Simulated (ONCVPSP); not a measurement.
## No (Z = 102): one change to an ONCV potential, before and after

* Element: No (Z = 102)
* Generator: ONCVPSP 4.0.1
* Type: optimised norm-conserving Vanderbilt (ONCV)
* Functional: PBE
* Relativity: scalar-relativistic
* Frozen core: [Xe] 4f14 5d10 6s2
* Valence charge: 22
* Reference configuration: 5f14 6p6 7s2
* Partial waves: 7s: rc 2.60 bohr, ncon 4, nbas 8, qcut 2.1 1/bohr, 2 projectors, debl 1.4 Ha; 6p: rc 1.65 bohr, ncon 3, nbas 7, qcut 4.7 1/bohr, 3 projectors, debl 1.4 Ha; d scattering state at 0.03 Ha: rc 2.45 bohr, ncon 4, nbas 7, qcut 3.8 1/bohr, 1 projector; 5f: rc 1.35 bohr, ncon 4, nbas 9, qcut 13 1/bohr, local
* Local potential: the f channel
* Core correction: none

In the d channel the program set the typed energies aside and used 0.050 Ha.

Change: s: qcut 1.8; p: qcut 3.9; d: qcut 3.2; f: qcut 10.8.

Cutoffs: the cutoffs (Ha) at which the residual kinetic energy of the hardest occupied pseudo-wave falls to 1 and 0.1 mHa per electron; they do not see the model core or the augmentation charge, which bear on the density cutoff. Errors are all-electron minus pseudo energies relative to the spin-unpolarised reference configuration.

Q: What does the change do?

A: The potential gets neither clearly harder nor softer (67 Ha and 76 Ha → 55 Ha and 125 Ha); the bound ghosts move from d, s to s; the lowest positive-energy flag moves from p at 104.0 eV to d at 20.4 eV; the errors of the 4 common tests hardly move; the range in which the d phases agree narrows (upper end 2.1 → 0.7).

```csv
quantity,base,changed
"cutoff, loose",67 Ha,55 Ha
"cutoff, tight",76 Ha,125 Ha
loose cutoff by channel,"s 2.6 Ha, p 33 Ha, f 67 Ha","s 4.3 Ha, p 51 Ha, f 55 Ha"
bound ghosts,"s, d",s
GHOST(+) flags under 300 eV,p at 104.0 eV,"d at 20.4 eV, p at 160.2 eV"
"error for 5f14 6p6 7s1, meV [ΔE 6.88 eV]",-6.4,-6.3
"error for 5f14 6p6 7s0, meV [ΔE 19.82 eV]",-20,-19
"error for 5f13 6p6 7s0, meV [ΔE 48.54 eV]",+167,+154
"error for 5f14 6p6 7s0 7p1, meV [ΔE 11.62 eV]",-20,-19
s: phases at 2.64 bohr within 0.05 rad from the reference energy up to (Ha; the scan ends near 5),2.6,2.7
p: phases at 1.68 bohr within 0.05 rad from the reference energy up to (Ha; the scan ends near 5),to the end of the scan,to the end of the scan
d: phases at 2.49 bohr within 0.05 rad from the reference energy up to (Ha; the scan ends near 5),2.1,0.7
f: phases at 1.37 bohr within 0.05 rad from the reference energy up to (Ha; the scan ends near 5),2.7,2.1
```

 A true bound ghost makes a file unfit for plane-wave use even where its test errors are small: the radial tests pick states by their node count and pass the ghost by.

Timing: of two timed runs behind this, the shorter needed 6.3 s of wall time and the longer 6.5 s, on one thread (processor not recorded).
